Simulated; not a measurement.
A nudged elastic band was laid between two geometries of C$_{3}$H$_{10}$Si (14 atoms, charge 0, multiplicity 1).

Method: RKS BHLYP-D4/def2-SVP.

| Quantity | Value |
| --- | --- |
| movable images | 5 |
| climbing image | yes |
| spring | 5.0 eV/Å² |
| optimiser | quadratic models (default) |
| start path | through a guess of the saddle point |
| force threshold | 0.05 eV/Å |
| iteration limit | 60 |
| end points | relaxed |

Initial state:

```xyz
14
Properties=species:S:1:pos:R:3
Si -0.555 -0.290 -0.668
C 0.471 0.254 0.814
C -0.132 -0.101 2.169
H -1.114 0.363 2.307
H -1.898 0.345 -0.598
H -0.758 -1.762 -0.613
C 0.283 0.176 -2.281
H 0.622 1.338 0.739
H 1.468 -0.192 0.714
H 0.504 0.231 2.995
H -0.267 -1.182 2.277
H -0.316 -0.135 -3.142
H 1.263 -0.303 -2.364
H 0.430 1.258 -2.348
```

Final state:

```xyz
14
Properties=species:S:1:pos:R:3
Si -1.579 -0.273 -0.864
C 1.779 0.003 1.457
C 0.633 -0.146 2.102
H -1.944 0.629 0.255
H -2.771 -0.424 -1.737
H -1.250 -1.607 -0.306
C -0.143 0.418 -1.850
H 2.234 0.981 1.322
H 2.309 -0.845 1.032
H 0.099 0.702 2.521
H 0.175 -1.122 2.232
H 0.113 -0.246 -2.680
H 0.739 0.531 -1.216
H -0.394 1.398 -2.266
```

**Question.** What changes between the two ends?

**Answer.** Bonds broken: Si1–C2, C3–H4. Bonds formed: Si1–H4. C3H10Si becomes C2H4 + CH6Si.

**Question.** What energy profile does the band end with?

**Answer.** The forces met the threshold. The highest image is number 3 of 0 to 6, 4.41 eV above the first end and 2.97 eV above the last; the last end lies 1.44 eV above the first. Neighbouring images differ by up to 3.8 eV, so the band resolves the path poorly. A vibrational analysis at the climbing image gives 2 clearly imaginary modes (960i, 74i cm⁻¹): a point of higher order, so a lower path passes nearby. The orbitals stay closed-shell, which can raise the energy where a bond breaks towards radicals; this wasn't checked here.

| image | path coordinate (Å) | energy (eV) | Si1–C2 (Å) | C3–H4 (Å) | Si1–H4 (Å) |
| --- | --- | --- | --- | --- | --- |
| 0 | 0.00 | 0.00 | 1.88 | 1.09 | 3.10 |
| 1 | 1.02 | 0.08 | 1.88 | 1.10 | 2.78 |
| 2 | 2.05 | 0.60 | 1.88 | 1.11 | 2.25 |
| 3 | 3.07 | 4.41 | 2.31 | 1.70 | 1.61 |
| 4 | 4.75 | 1.84 | 3.40 | 2.29 | 1.47 |
| 5 | 6.43 | 1.47 | 4.03 | 3.03 | 1.48 |
| 6 | 8.11 | 1.44 | 4.09 | 3.26 | 1.48 |

**Question.** What is the geometry of the highest image?

**Answer.** 
```xyz
14
Properties=species:S:1:pos:R:3:forces:R:3
Si -0.808 -0.315 -0.306 0.00 -0.01 0.00
C 1.049 0.352 0.885 -0.01 -0.01 0.00
C 0.144 -0.029 1.849 0.00 0.01 0.00
H -1.328 -0.583 1.197 0.00 0.00 0.00
H -1.973 0.623 -0.444 0.00 0.00 0.00
H -0.916 -1.793 -0.525 0.00 0.01 0.00
C 0.148 0.177 -1.878 0.00 0.00 0.00
H 1.154 1.394 0.608 0.00 0.00 0.00
H 1.817 -0.334 0.548 0.00 0.00 0.00
H -0.437 0.710 2.391 0.00 0.00 0.00
H 0.220 -0.998 2.332 0.00 0.00 0.00
H -0.519 -0.066 -2.719 0.00 0.00 0.00
H 1.078 -0.385 -2.012 0.00 0.00 0.00
H 0.370 1.248 -1.927 0.00 0.00 0.00
```

The band took 40 iterations and about 15 core-minutes.

Run time: 7.7 min on 2 threads of Arm Neoverse V2 (shared host), peak memory 0.23 GiB.
